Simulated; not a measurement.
The numbers below are computed, except where a source is named.
Correlation energies from several functionals, in hartree. Species: As21+ [Ne] 3s2; Cd2+ [Kr] 4d10; Ag [Kr] 4d10 5s1. Code: a radial shooting solver on a logarithmic mesh with Libxc functionals. Model: non-relativistic Kohn-Sham, LDA (Slater exchange, Perdew-Wang correlation), spin-polarised, spherical densities, point nucleus. Every spin shell is full or empty, so the densities are truly spherical. Functionals are evaluated on that one density, not self-consistently.

functional	As21+	Cd2+	Ag
PW92	-1.3290	-4.4717	-4.4411
VWN5	-1.3344	-4.4915	-4.4608
PZ	-1.3307	-4.4694	-4.4386
Wigner	-0.65948	-2.4777	-2.4924
Chachiyo	-1.3161	-4.4127	-4.3808
PBE	-0.49234	-2.4898	-2.4714
P86	-0.68260	-2.8137	-2.8005
OP (B88)	-0.57685	-2.3094	-2.2946
TPSS	-0.49742	-2.4915	-2.4723
revTPSS	-0.50534	-2.5197	-2.5033
r2SCAN	-0.51516	-2.4889	-2.4910
B95	-0.72695	-3.0317	-2.9947
Tao-Mo	-0.45456	-2.4048	-2.3852

Cost: 3 timed runs behind this took 0.09 to 0.19 s of wall time each, on one thread (processor not recorded).
